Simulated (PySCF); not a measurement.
Order these species by their calculated properties.

All species are isolated and taken at one optimised geometry, non-relativistic unless stated. Electronic properties by PySCF.

The conformers computed, where there is a choice (atom-mapped SMILES and torsion angles):
- `[CH2:1]=[CH:2][CH2:3][CH2:4][CH2:5][CH2:6][CH3:7]`: C1–C2–C3–C4 119°, C2–C3–C4–C5 179°, C3–C4–C5–C6 180°, C4–C5–C6–C7 180°
- `[OH:1][B:2]([OH:3])[C@H:4]1[CH:5]=[N:6]1`: O1–B2–C4–C5 157°, H–O1–B2–O3 0°, H–O3–B2–O1 3°
- `[CH3:1][C:2]([CH3:3])=[CH:4][CH:5]([CH3:6])[CH3:7]`: C2–C4–C5–C6 119°

The conformers of `C1N2CN3CN1CN(C2)C3` aren't listed.

Question: Rank by lowest singlet excitation, lowest first (TDDFT PBE0/def2-SVPD at PBE0-D3(BJ)/def2-SVP geometries).
A. GeCl(NCO)3 (`O=C=[N][Ge]([Cl])([N]=C=O)[N]=C=O`)
B. cycloheptane (`C1CCCCCC1`)
C. 1-heptene (`C=CCCCCC`)
D. hexamethylenetetramine (`C1N2CN3CN1CN(C2)C3`)

Answer: D (5.94 eV), A (6.17 eV), C (7.17 eV), B (8.08 eV).

Question: Rank by lowest triplet excitation (Tamm–Dancoff), highest first (TDA PBE0/def2-SVPD at PBE0-D3(BJ)/def2-SVP geometries).
A. `[Si](N=C=S)(Cl)(N=C=S)Cl`
B. `C1CCCCCC1`
C. `C1N2CN3CN1CN(C2)C3`
D. `C#CBC#CC`

Answer: B (7.85 eV), C (5.88 eV), A (4.22 eV), D (3.38 eV).

Question: Rank by HOMO–LUMO gap, highest first (PBE0/def2-SVPD at PBE0-D3(BJ)/def2-SVP geometries).
A. `C#CBC#CC`
B. `C1N2CN3CN1CN(C2)C3`
C. `S=C=N[Si](Cl)(Cl)N=C=S`
D. `O=C=[N][Ge]([Cl])([N]=C=O)[N]=C=O`
E. `C=CCCCCC`
F. `C1CCCCCC1`

Answer: F (9.19 eV), E (7.70 eV), D (7.55 eV), B (6.99 eV), C (6.25 eV), A (5.25 eV).

Question: Rank by HOMO energy, lowest first (PBE0/def2-SVPD at PBE0-D3(BJ)/def2-SVP geometries).
A. `S=C=N[Si](Cl)(Cl)N=C=S`
B. `C=CCCCCC`
C. `C1N2CN3CN1CN(C2)C3`
D. `C#CBC#CC`

Answer: A (-8.06 eV), D (-7.63 eV), B (-7.34 eV), C (-6.42 eV).

Question: Rank by smallest rotational constant, highest first (PBE0-D3(BJ)/def2-SVP).
A. `C1CCCCCC1`
B. `C#CBC#CC`
C. `OB(O)[C@H]1C=N1`
D. `CC(C)=CC(C)C`
E. `C=CCCCCC`

Answer: C (2.177 GHz), A (1.723 GHz), D (1.332 GHz), B (1.253 GHz), E (0.774 GHz).

Question: Rank by electronic spatial extent ⟨r²⟩ about the centre of nuclear charge, lowest first (PBE0/def2-SVPD at PBE0-D3(BJ)/def2-SVP geometries).
A. `C1CCCCCC1`
B. `C=CCCCCC`
C. `C(#CC)BC#C`
D. `S=C=N[Si](Cl)(Cl)N=C=S`

Answer: A (814 bohr²), C (902 bohr²), B (1540 bohr²), D (3273 bohr²).

Q: By how much do the two ends of that ranking differ?

A: By 2459 bohr², between `S=C=N[Si](Cl)(Cl)N=C=S` and `C1CCCCCC1`.

Wall-clock times: PBE0-D3(BJ)/def2-SVP geometry optimisation (5 runs, 10 to 21 atoms), 16 to 96 s each; TDDFT PBE0/def2-SVPD (6 runs, 9 to 22 atoms), 51 s to 20 min each. They ran on one thread of various Arm Neoverse and Intel Xeon processors (where recorded). Each time covers all that its run computed. Some hosts were shared, so the times are rough.
